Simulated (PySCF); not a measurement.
# CH11FGeN2Si2

The system: CH11FGeN2Si2, a molecule; neutral, singlet. The structure, one conformer, was relaxed in the gas phase by PBE0-D3(BJ)/def2-SVP. No frequency run checks that it is a minimum.

SMILES: [CH3][Ge]([F])([NH][SiH3])[NH][SiH3]

Coordinates in Å:
```
Ge1     0.274   -0.460    0.912
C2     -0.398   -2.228    0.556
N3      1.095    0.304   -0.519
Si4     1.399   -0.352   -2.102
N5     -0.934    0.770    1.480
Si6    -1.388    2.197    0.591
F7      1.436   -0.612    2.213
H8     -0.860   -2.628    1.469
H9     -1.154   -2.196   -0.241
H10     0.421   -2.897    0.254
H11     1.580    1.169   -0.289
H12     1.340    0.741   -3.119
H13     2.729   -1.028   -2.237
H14     0.341   -1.366   -2.388
H15    -1.260    0.689    2.438
H16    -1.896    1.855   -0.771
H17    -2.475    2.870    1.366
H18    -0.268    3.178    0.416
```

Shieldings: GIAO PBE0/pcSseg-1. Shifts are against computed references at the same level: C TMS (σ 184.4 ppm), H TMS (σ 31.27 ppm), Si TMS (σ 352.0 ppm). Core levels by delta-SCF with SCAN, pcX-2 on the ionised atom and pcseg-1 elsewhere, spin-free X2C (2p3/2 is the spin-free 2p value less a third of a first-order spin-orbit splitting); from the vacuum level, for chosen atoms.

Give the shieldings and core levels atom by atom.


```json
{"atoms": "Ge1", "bonded to": "1 C + 1 F + 2 N", "σ (ppm)": "1252.9", "δ (ppm)": "-", "core level (eV)": "-"}
{"atoms": "C2", "bonded to": "1 Ge + 3 H", "σ (ppm)": "185.8", "δ (ppm)": "-1.4", "core level (eV)": "1s 290.73"}
{"atoms": "N3", "bonded to": "1 Ge + 1 Si + 1 H", "σ (ppm)": "241.8", "δ (ppm)": "-", "core level (eV)": "1s 404.23"}
{"atoms": "Si4", "bonded to": "1 N + 3 H", "σ (ppm)": "405.6", "δ (ppm)": "-53.6", "core level (eV)": "2p3/2 107.11"}
{"atoms": "N5", "bonded to": "1 Ge + 1 Si + 1 H", "σ (ppm)": "247.4", "δ (ppm)": "-", "core level (eV)": "1s 404.09"}
{"atoms": "Si6", "bonded to": "1 N + 3 H", "σ (ppm)": "408.1", "δ (ppm)": "-56.1", "core level (eV)": "-"}
{"atoms": "F7", "bonded to": "1 Ge", "σ (ppm)": "328.9", "δ (ppm)": "-", "core level (eV)": "1s 690.67"}
{"atoms": "H8 H9 H10", "bonded to": "1 C", "σ (ppm)": "30.69", "δ (ppm)": "0.58", "core level (eV)": "-"}
{"atoms": "H11", "bonded to": "1 N", "σ (ppm)": "30.92", "δ (ppm)": "0.34", "core level (eV)": "-"}
{"atoms": "H12 H13 H14", "bonded to": "1 Si", "σ (ppm)": "26.52", "δ (ppm)": "4.75", "core level (eV)": "-"}
{"atoms": "H15", "bonded to": "1 N", "σ (ppm)": "31.16", "δ (ppm)": "0.10", "core level (eV)": "-"}
{"atoms": "H16 H17 H18", "bonded to": "1 Si", "σ (ppm)": "26.60", "δ (ppm)": "4.66", "core level (eV)": "-"}
```

Values are those of this one static structure, with the three H of a rotating XH3 group averaged; atoms that internal rotation interchanges would show their mean in an NMR spectrum.

By CAM-B3LYP/def2-SVPD (TDDFT singlets, Tamm-Dancoff triplets, ionisation by delta-SCF), where does absorption start, and what does vertical ionisation take?

The lowest singlet lies at 6.46 eV (f 0.017), the strongest of the first 6 at 7.71 eV (f 0.028), the lowest triplet at 6.09 eV; vertical ionisation takes 9.61 eV.

Shieldings and excitations lack spin-orbit coupling, which matters at and next to atoms heavier than Zn.

Time and hardware: 3 timed runs behind this (inputs of 18 atoms) took 42 s to 5.5 min of wall time each, on one thread of Arm Neoverse V1. Among them: PBE0/pcSseg-1 NMR shielding, 42 s; TDDFT CAM-B3LYP/def2-SVPD, 5.5 min. This isn't a like-for-like benchmark. The hosts were shared, so the times are rough.
